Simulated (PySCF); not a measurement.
BeGeH₄Se, SMILES [GeH3][Be][SeH]. Atoms are numbered in the order given.

```xyz
7

Be     0.0297     0.0497    -0.0770
Se     0.7221     1.1738    -1.6335
H      2.1126     0.8532    -1.2424
Ge    -0.7467    -1.1429     1.5919
H     -0.7108    -2.6667     1.3219
H      0.0458    -0.9206     2.9037
H     -2.2207    -0.8010     1.9229
```

Geometry optimised at B3LYP-D3(BJ)/def2-SVP. The structure was generated by enumeration; whether it is a known compound was not checked. The values are those of a single conformer.

All values below come from HF/def2-TZVPD (PySCF).

Mulliken values depend strongly on the basis, most of all with diffuse functions as here. ESP charges are fitted to the potential on shells at 1.4 to 2.0 van der Waals radii. Atomic charges (e):

```csv
atom,meta-Löwdin,IAO,ESP fit,Mulliken
Be1,1.07,1.25,___,0.16
Se2,-0.66,-0.74,-0.33,-0.25
H3,0.05,0.03,0.11,0.16
Ge4,-0.15,-0.15,___,-0.20
H5,-0.10,-0.13,___,0.05
H6,-0.10,-0.13,___,0.04
H7,-0.10,-0.13,___,0.05
```

### Question
What belongs in the gaps? (An estimate is asked for; the answer gives what the named calculation found.)

### Answer

- Be1, ESP fit: 0.39
- Ge4, ESP fit: 0.01
- H5, ESP fit: -0.07
- H6, ESP fit: -0.07
- H7, ESP fit: -0.04
